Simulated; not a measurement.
Kinetic energies: the exact non-interacting value of the Kohn-Sham orbitals and orbital-free approximations, in hartree. Species: Au [Xe] 4f14 5d10 6s1; Cd [Kr] 4d10 5s2; Am+ [Rn] 5f7 7s1; Og [Rn] 5f14 6d10 7s2 7p6. Calculated with a radial shooting solver on a logarithmic mesh with Libxc functionals: non-relativistic Kohn-Sham, PBE, spin-polarised, spherical densities, point nucleus. Every spin shell is full or empty, so the densities are truly spherical. Functionals are evaluated on that one density, not self-consistently.

exact: Au 17864.8; Cd 5464.79; Am+ 27694.8; Og 46322.7
Thomas-Fermi: Au 17035; Cd 5172.5; Am+ 26490; Og 44434
von Weizsacker: Au 6351.9; Cd 2301.4; Am+ 9252.6; Og 14386
TF + vW/5: Au 18305; Cd 5632.8; Am+ 28340; Og 47311
LC94: Au 17867; Cd 5469.1; Am+ 27707; Og 46336
revAPBEK: Au 17896; Cd 5482.1; Am+ 27746; Og 46392
Perdew 92: Au 17742; Cd 5428.7; Am+ 27520; Og 46035
Pearson: Au 17713; Cd 5414.5; Am+ 27480; Og 45979
PG1: Au 20090; Cd 6302.3; Am+ 30913; Og 51268
DePristo-Kress: Au 17828; Cd 5460.5; Am+ 27643; Og 46223

Time and hardware: 4 timed runs behind this took 0.2 to 0.35 s of wall time each, on one thread of Arm Neoverse V2. The hosts were shared with other jobs.
